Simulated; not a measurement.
Results of a calculation; reference values are marked as such.
Rf13+, configuration [Rn] 5f5. Level of theory: Dirac Kohn-Sham, exchange-only PBE, spin-unpolarised, spherical densities, finite nucleus; open shells fill j = l - 1/2 first; Fermi nuclear charge, rms radius 5.95 fm (estimated from 0.836 A^(1/3) + 0.57 fm) (a radial shooting solver on a logarithmic mesh with Libxc functionals).

Radial electron density D(r) = 4 pi r^2 rho(r):

```
   r/bohr * D(r) (the largest magnitude, 208, reaches the edge; | marks zero)
 0.001298 |               *
 0.001499 |                  *
 0.001731 |                     *
 0.001999 |                        *
  0.00229 |                           *
 0.002645 |                              *
 0.003055 |                                  *
 0.003528 |                                     *
 0.004042 |                                        *
 0.004668 |                                          *
  0.00539 |                                            *
 0.006225 |                                             *
 0.007132 |                                              *
 0.008237 |                                             *
 0.009513 |                                           *
  0.01099 |                                         *
  0.01269 |                                        *
  0.01454 |                                       *
  0.01679 |                                       *
  0.01939 |                                         *
  0.02239 |                                             *
  0.02565 |                                                 *
  0.02963 |                                                    *
  0.03421 |                                                      *
  0.03951 |                                                     *
  0.04527 |                                                  *
  0.05228 |                                              *
  0.06038 |                                            *
  0.06973 |                                              *
  0.07989 |                                                  *
  0.09226 |                                                     *
   0.1066 |                                                     *
   0.1231 |                                                *
    0.141 |                                         *
   0.1628 |                                    *
    0.188 |                                    *
   0.2172 |                                        *
   0.2508 |                                        *
   0.2873 |                                   *
   0.3318 |                           *
   0.3832 |                   *
   0.4426 |               *
   0.5071 |              *
   0.5856 |             *
   0.6763 |           *
    0.781 |        *
   0.8948 |      *
    1.033 |    *
    1.193 |   *
    1.378 | *
    1.579 |*
    1.824 *
    2.106 *
    2.432 *
    2.787 *
    3.218 *
```

D(r) has 4 maxima, at r = 0.00680, 0.0348, 0.0992, 0.239 bohr, and minima at 0.0151, 0.0614, 0.172 bohr, inside which lie 2.17, 10.72, 30.19 electrons.

Run time: the run behind this took 0.17 s on one thread (processor not recorded).
